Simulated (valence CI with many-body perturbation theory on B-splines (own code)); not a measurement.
**Energy levels of Og CV**

Computed by valence CI with perturbative core correlation (CI+MBPT): four valence electrons over a frozen Dirac-Fock core [Ne], radial functions for each j: 11 s, 11 p, 10 d, 8 f, 5 g, 2 h, with the one-electron correlation potential Σ1, the two-electron term Σ2, the three-electron term Σ3, Breit, model QED; selected CI, second order for the rest, scaled by the run's own slope (own B-spline code, finite nucleus).

No measured spectrum was set against this ion. As an estimate, large intervals hold to a few tenths of a per cent, small ones and those within an open d or f shell to about a per cent. Among the levels kept, up to 900 cm⁻¹ of a level comes from second order outside the variational space, and about a tenth of that is noise between levels of different J, which matters for small intervals. The start configuration was taken from a lighter ion of the sequence.

Levels 46 to 90 of 181, with energies above the lowest level, (3s^2 3p1/2^2) J=0. "Leading %" is the weight of the configuration and term that name the level; weights of strongly mixed levels are sums over their largest components and can fall short. In the jj column 3d3/2^4 stands for four electrons in 3d with j = 3/2. Lifetimes count E1, E2, E3, M1 and M2 decay at the calculated energies, and are blank where another channel may lead or the interval is too uncertain; long ones can be off by a factor of two.

| No. | Configuration | Term | J | E (eV) | Leading % | Leading jj | g | Lifetime |
| --- | --- | --- | --- | --- | --- | --- | --- | --- |
| 46 | 3s2 3p 3d | 3F° | 4 | 9269 | 99 | 3s^2 3p3/2 3d5/2 (99 %) | 1.213 | 1.62 ps |
| 47 | 3p3 3d | 3F° | 3 | 9271 | 18 | 3p1/2^2 3p3/2 3d3/2 (68 %) | 1.001 | 12.3 fs |
| 48 | 3p3 3d | 3D° | 1 | 9274 | 33 | 3p1/2^2 3p3/2 3d3/2 (88 %) | 1.011 | 9.47 fs |
| 49 | 3s 3p 3d2 | 5G° | 2 | 9276 | 30 | 3s 3p1/2 3d3/2^2 (62 %) | 0.717 | 6.77 fs |
| 50 | 3s2 3p 3d | 1D° | 2 | 9289 | 45 | 3s^2 3p3/2 3d5/2 (99 %) | 1.181 | 222 fs |
| 51 | 3s 3p 3d2 | 5G° | 3 | 9306 | 14 | 3s 3p1/2 3d3/2^2 (69 %) | 0.970 | 3.83 fs |
| 52 | 3s2 3p 3d | 3D° | 3 | 9321 | 68 | 3s^2 3p3/2 3d5/2 (98 %) | 1.196 | 103 fs |
| 53 | 3s2 3p 3d | 1P° | 1 | 9343 | 60 | 3s^2 3p3/2 3d5/2 (99 %) | 1.059 | 140 fs |
| 54 | 3s 3p 3d2 | 3P° | 0 | 9367 | 43 | 3s 3p1/2 3d3/2^2 (78 %) |  | 2.15 fs |
| 55 | 3s 3p 3d2 | 3D° | 1 | 9372 | 34 | 3s 3p1/2 3d3/2^2 (99 %) | 0.784 | 2.54 fs |
| 56 | 3s 3p 3d2 | 3D° | 1 | 9384 | 26 | 3s 3p1/2 3d3/2^2 (90 %) | 1.027 | 2.04 fs |
| 57 | 3s 3p 3d2 | 3D° | 2 | 9392 | 26 | 3s 3p1/2 3d3/2^2 (88 %) | 1.086 | 1.53 fs |
| 58 | 3s 3p2 3d | 5D | 4 | 9531 | 46 | 3s 3p1/2 3p3/2 3d5/2 (100 %) | 1.350 | 434 fs |
| 59 | 3s 3p2 3d | 3G | 5 | 9569 | 66 | 3s 3p1/2 3p3/2 3d5/2 (100 %) | 1.227 | 9.49 ps |
| 60 | 3s 3p2 3d | 3P | 2 | 9569 | 35 | 3s 3p1/2 3p3/2 3d5/2 (98 %) | 1.340 | 23.5 fs |
| 61 | 3s 3p2 3d | 5P | 3 | 9586 | 37 | 3s 3p1/2 3p3/2 3d5/2 (99 %) | 1.312 | 117 fs |
| 62 | 3s 3p2 3d | 3D | 3 | 9604 | 60 | 3s 3p1/2 3p3/2 3d5/2 (98 %) | 1.238 | 23.7 fs |
| 63 | 3s 3p2 3d | 3P | 1 | 9612 | 31 | 3s 3p1/2 3p3/2 3d5/2 (100 %) | 1.163 | 102 fs |
| 64 | 3s 3p2 3d | 3F | 4 | 9614 | 46 | 3s 3p1/2 3p3/2 3d5/2 (98 %) | 1.157 | 45.1 fs |
| 65 | 3s 3p2 3d | 1D | 2 | 9621 | 34 | 3s 3p1/2 3p3/2 3d5/2 (98 %) | 1.069 | 19.9 fs |
| 66 | 3s 3p2 3d | 3D | 3 | 9632 | 36 | 3s 3p1/2 3p3/2 3d5/2 (90 %) | 1.171 | 4.48 fs |
| 67 | 3s 3p2 3d | 3F | 4 | 9634 | 51 | 3s 3p1/2 3p3/2 3d5/2 (88 %) | 1.128 | 7.24 fs |
| 68 | 3s 3p2 3d | 3P | 1 | 9640 | 33 | 3s 3p1/2 3p3/2 3d5/2 (89 %) | 1.029 | 9.73 fs |
| 69 | 3p2 3d2 | 3F | 2 | 9659 | 39 | 3p1/2^2 3d3/2^2 (96 %) | 0.764 | 228 fs |
| 70 | 3s 3p2 3d | 1D | 2 | 9664 | 16 | 3s 3p1/2 3p3/2 3d5/2 (80 %) | 1.148 | 11.4 fs |
| 71 | 3s 3p2 3d | 3D | 1 | 9664 | 25 | 3s 3p1/2 3p3/2 3d5/2 (94 %) | 1.175 | 20.2 fs |
| 72 | 3s 3p2 3d | 1F | 3 | 9665 | 37 | 3s 3p1/2 3p3/2 3d5/2 (87 %) | 1.081 | 4.71 fs |
| 73 | 3s 3p2 3d | 3P | 0 | 9666 | 55 | 3s 3p1/2 3p3/2 3d5/2 (98 %) |  | 70.9 fs |
| 74 | 3s 3p2 3d | 3D | 2 | 9681 | 32 | 3s 3p1/2 3p3/2 3d5/2 (100 %) | 1.142 | 2.92 fs |
| 75 | 3p2 3d2 | 3P | 0 | 9709 | 59 | 3p1/2^2 3d3/2^2 (99 %) |  | 717 fs |
| 76 | 3s2 3d2 | 3F | 3 | 9746 | 74 | 3s^2 3d3/2 3d5/2 (74 %) | 1.049 | 1.94 fs |
| 77 | 3s2 3d2 | 1G | 4 | 9762 | 67 | 3s^2 3d3/2 3d5/2 (86 %) | 1.027 | 2.30 fs |
| 78 | 3s2 3d2 | 3P | 2 | 9763 | 40 | 3s^2 3d3/2 3d5/2 (79 %) | 1.135 | 1.97 fs |
| 79 | 3s2 3d2 | 3P | 1 | 9773 | 84 | 3s^2 3d3/2 3d5/2 (84 %) | 1.452 | 2.07 fs |
| 80 | 3p3 3d | 3F° | 4 | 9953 | 39 | 3p1/2^2 3p3/2 3d5/2 (79 %) | 1.189 | 11.8 fs |
| 81 | 3s 3p 3d2 | 5G° | 3 | 9960 | 28 | 3s 3p1/2 3d3/2 3d5/2 (90 %) | 1.086 | 160 fs |
| 82 | 3s 3p 3d2 | 5D° | 2 | 9963 | 11 | 3s 3p1/2 3d3/2 3d5/2 (59 %) | 1.198 | 22.5 fs |
| 83 | 3s 3p 3d2 | 5D° | 1 | 9979 | 36 | 3s 3p1/2 3d3/2 3d5/2 (96 %) | 1.720 | 130 fs |
| 84 | 3s 3p 3d2 | 5G° | 4 | 9982 | 32 | 3s 3p1/2 3d3/2 3d5/2 (93 %) | 1.084 | 77.7 fs |
| 85 | 3s 3p 3d2 | 5D° | 2 | 9986 | 13 | 3s 3p1/2 3d3/2 3d5/2 (51 %) | 1.167 | 13.4 fs |
| 86 | 3p3 3d | 3D° | 3 | 10004 | 23 | 3p1/2^2 3p3/2 3d5/2 (68 %) | 1.175 | 14.7 fs |
| 87 | 3s 3p 3d2 | 3G° | 5 | 10015 | 32 | 3s 3p1/2 3d3/2 3d5/2 (100 %) | 1.072 | 210 fs |
| 88 | 3s 3p 3d2 | 3G° | 3 | 10018 | 42 | 3s 3p1/2 3d3/2 3d5/2 (100 %) | 0.977 | 60.7 fs |
| 89 | 3s 3p 3d2 | 3H° | 4 | 10023 | 45 | 3s 3p1/2 3d3/2 3d5/2 (97 %) | 0.914 | 44.9 fs |
| 90 | 3p3 3d | 1P° | 1 | 10025 | 23 | 3p1/2^2 3p3/2 3d5/2 (78 %) | 1.112 | 14.4 fs |

Timing: the calculation behind this took 2.1 min (wall time) on one thread of Arm Neoverse V1. The host was shared with other jobs.
